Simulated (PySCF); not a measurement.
## What settings do to a single point of [Pb(CCH)]+

The sound run of [Pb(CCH)]+ (singlet) uses PySCF 2.14.0, RKS r2SCAN, Pb def2-SVP with ECP60, C def2-SVP, H def2-SVP; non-relativistic Hamiltonian with scalar-relativistic core potentials where named; density fitting; no spin-orbit coupling, grid (50, 194), threshold 1e-8 Eh and 55 cycles, at the relaxed geometry:

```xyz
4

Pb    0.0000    0.0000   -0.1847
C     0.0000    0.0000    1.9843
C     0.0000    0.0000    3.2169
H     0.0000    0.0000    4.2989
```

There Pb1 has a Mulliken charge of 1.09 e and the dipole about the centre of mass is 1.16 D. Each run below changes one thing and starts from free metal ions and neutral atoms unless it says otherwise; with 55 cycles, smearing, a level shift and second-order steps follow where DIIS fails, and their cycles count. Energy shifts count from the sound run.

```tsv
change	outcome	cycles	energy shift (eV)	largest force component (eV/Å)	charge on Pb1 (e)	dipole about the centre of mass (D)
cycle limit 8	not converged	8	–	–	–	–
```

(1) One further run converged with energy shift (eV) 0.0522, largest force component (eV/Å) 0.02, charge on Pb1 (e) 1.09, dipole about the centre of mass (D) 1.16. Which change was it?
A. start from a density of up to 30 smeared cycles (not counted)
B. grid (40, 110)
C. threshold 0.0001

(2) And the other changes listed?

Forces carry noise of the integration grid, about 0.01 to 0.03 eV/Å.

No frequency check is given that shows the relaxed geometry to be a minimum.

## Answers

(1) B.

(2) 
```tsv
change	outcome	cycles	energy shift (eV)	largest force component (eV/Å)	charge on Pb1 (e)	dipole about the centre of mass (D)
threshold 0.0001	converged	9	0.0003	0.04	1.09	1.23
start from a density of up to 30 smeared cycles (not counted)	converged	8	0.0000	0.00	1.09	1.16
```

Run times: 6 timed runs behind this (inputs of 4 atoms; 1 unconverged or failed) lasted 0.6 to 5.4 s of wall time each (median 1.1 s), on 2 threads of Arm Neoverse V2. The hosts were shared with other jobs, which can slow a run.
